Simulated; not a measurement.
Cl IV, configuration [Ne] 3s1.75 3p2 3d0.25 (fractional occupations, a model configuration).

All-electron calculation, scalar-relativistic Kohn-Sham, RPBE, spin-polarised, spherical densities, finite nucleus; open shells are filled with parallel spins first; Fermi nuclear charge, rms radius 3.3654 fm. Program: a radial shooting solver on a logarithmic mesh with Libxc functionals.

Energy parts (hartree):
total: -458.51565
kinetic: 460.68841
electron-nucleus: -1070.93695
Hartree: 178.75980
exchange-correlation: -27.02691

Orbitals (lengths in bohr, moments of r in powers of bohr):
orbital,occ.,eigenvalue (hartree),<r>,<r^4>,<r^2>
1s up,1,-102.8846,0.09093,0.0003198,0.01113
1s down,1,-102.8663,0.09092,0.0003196,0.01112
2s up,1,-10.97373,0.4429,0.09784,0.2330
2s down,1,-10.95537,0.4426,0.09700,0.2325
2p up,3,-8.73240,0.4053,0.08924,0.2046
2p down,3,-8.70696,0.4051,0.08818,0.2041
3s up,1,-2.23690,1.389,7.519,2.202
3s down,0.75,-2.07946,1.400,7.990,2.248
3p up,2,-1.72612,1.504,11.08,2.614
3p down,0,-1.57577,1.533,12.36,2.733
3d up,0.25,-1.01182,1.786,26.35,3.794
3d down,0,-0.88723,1.882,33.64,4.249
4s up,0,-0.78261,3.256,199.0,11.87
4p up,0,-0.64146,3.604,305.2,14.62

The highest occupied level is 3d up at -27.533 eV. The configuration is held as typed, so some empty levels lie below it. The electron density at the nucleus is 3612 e/bohr^3 (large components only).

The calculation behind this needed 0.1 s (wall time) on one thread (processor not recorded).
